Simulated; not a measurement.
The numbers below are computed, except where a source is named.
Task: The mean radii <r> (bohr) of the occupied orbitals of an atom or ion are listed with their occupations. Code: a radial shooting solver on a logarithmic mesh with Libxc functionals. Model: Dirac Kohn-Sham, PBE, spin-unpolarised, spherical densities, finite nucleus; Fermi nuclear charge, rms radius of each element as measured or else 0.836 A^(1/3) + 0.57 fm.

| orbital | occ. | <r> |
|---|---|---|
| 1s1/2 | 2 | 0.01181 |
| 2s1/2 | 2 | 0.04866 |
| 2p1/2 | 2 | 0.03877 |
| 2p3/2 | 4 | 0.05031 |
| 3s1/2 | 2 | 0.1274 |
| 3p1/2 | 2 | 0.1188 |
| 3p3/2 | 4 | 0.1394 |
| 3d3/2 | 4 | 0.1196 |
| 3d5/2 | 6 | 0.1255 |
| 4s1/2 | 2 | 0.2746 |
| 4p1/2 | 2 | 0.2712 |
| 4p3/2 | 4 | 0.3103 |
| 4d3/2 | 4 | 0.3037 |
| 4d5/2 | 6 | 0.3148 |
| 4f5/2 | 6 | 0.2970 |
| 4f7/2 | 8 | 0.3023 |
| 5s1/2 | 2 | 0.5567 |
| 5p1/2 | 2 | 0.5724 |
| 5p3/2 | 4 | 0.6542 |
| 5d3/2 | 4 | 0.7131 |
| 5d5/2 | 6 | 0.7408 |
| 6s1/2 | 2 | 1.220 |
| 6p1/2 | 2 | 1.350 |
| 6p3/2 | 4 | 1.613 |
| 5f5/2 | 6 | 1.025 |
| 5f7/2 | 6 | 1.059 |
| 7s1/2 | 1 | 3.074 |

Name the element and its charge. Open shells, if any, fill j = l - 1/2 first.

Result: Z = 101, mendelevium, charge +2: Md2+ in [Rn] 5f12 7s1. The 1s radius gives Z: for a bare nucleus <r> = (2 gamma + 1)/(2Z) with gamma = sqrt(1 - (Z/c)^2), 0.01164 bohr for Z = 101, and screening makes it slightly larger (0.01181 here). The occupations add up to 99, and the charge is Z minus that.

Time and hardware: the run behind this took 0.19 s of wall time on one thread (processor not recorded).
